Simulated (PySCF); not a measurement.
Isomers of C3H10Si2, mass 102.032 u with the commonest isotopes. Method: PBE0-D3(BJ)/def2-SVP geometry optimisation, gas phase (PySCF). One conformer each, none proved a minimum here; rigid rotors.

Task: Order these by rotational constant A, largest first.
A. `C/C([SiH3])=C\[SiH3]`
B. `[CH3:1][CH:2]1[SiH2:3][CH2:4][SiH2:5]1` with C1–C2–Si3–C4 -145°, C2–Si3–C4–Si5 18°, Si3–C4–Si5–C2 -18°, C1–C2–Si5–C4 145°
C. `[CH3:1][SiH2:2]/[CH:3]=[CH:4]/[SiH3:5]` with C1–Si2–C3–C4 -114°
D. `[CH2:1]1[CH2:2][SiH2:3][SiH2:4][CH2:5]1` with C5–C1–C2–Si3 52°, C1–C2–Si3–Si4 -26°, C2–Si3–Si4–C5 0°, Si3–Si4–C5–C1 26°
E. `C[SiH]1C[SiH2]C1`

Result: C (9924 MHz), A (6504 MHz), E (5469 MHz), B (3883 MHz), D (3584 MHz).

Task: Order these by rotational constant B, largest first.
A. `[CH3:1][SiH2:2]/[CH:3]=[CH:4]/[SiH3:5]` with C1–Si2–C3–C4 -114°
B. `C[SiH]1C[SiH2]C1`
C. `[CH3:1][CH:2]1[SiH2:3][CH2:4][SiH2:5]1` with C1–C2–Si3–C4 -145°, C2–Si3–C4–Si5 18°, Si3–C4–Si5–C2 -18°, C1–C2–Si5–C4 145°
D. `[CH2:1]1[CH2:2][SiH2:3][SiH2:4][CH2:5]1` with C5–C1–C2–Si3 52°, C1–C2–Si3–Si4 -26°, C2–Si3–Si4–C5 0°, Si3–Si4–C5–C1 26°
E. `C/C([SiH3])=C\[SiH3]`

Result: D (3229 MHz), C (2964 MHz), B (2171 MHz), E (1386 MHz), A (996.7 MHz).

Task: Order these by rotational constant C, largest first.
A. `C[SiH]1C[SiH2]C1`
B. `[CH3:1][SiH2:2]/[CH:3]=[CH:4]/[SiH3:5]` with C1–Si2–C3–C4 -114°
C. `[CH3:1][CH:2]1[SiH2:3][CH2:4][SiH2:5]1` with C1–C2–Si3–C4 -145°, C2–Si3–C4–Si5 18°, Si3–C4–Si5–C2 -18°, C1–C2–Si5–C4 145°
D. `C/C([SiH3])=C\[SiH3]`

Result: A (1895 MHz), C (1854 MHz), D (1182 MHz), B (959.3 MHz).

```tsv
SMILES	point group	Ia (u·Å²)	Ib (u·Å²)	Ic (u·Å²)	κ	μa (D)	μb (D)	μc (D)
C[SiH2]/C=C/[SiH3]	C1	50.93	507.03	526.84	-0.99	0.63	0.58	0.07
C[SiH]1C[SiH2]C1	Cs	92.42	232.75	266.69	-0.85	0.73	0.00	0.30
CC1[SiH2]C[SiH2]1	Cs	130.14	170.53	272.66	0.09	0.03	0.00	0.51
C1C[SiH2][SiH2]C1	Cs	141.00	156.50	269.17	0.58	0.01	1.09	0.21
C/C([SiH3])=C\[SiH3]	near Cs	77.71	364.69	427.51	-0.92	0.31	0.52	0.01
```

Cost: 5 timed runs behind this (PBE0-D3(BJ)/def2-SVP geometry optimisation; inputs of 15 atoms) took 27 to 76 s of wall time each (median 37 s), on one thread of various Arm Neoverse and Intel Xeon processors. The hosts were shared, so the times are rough.
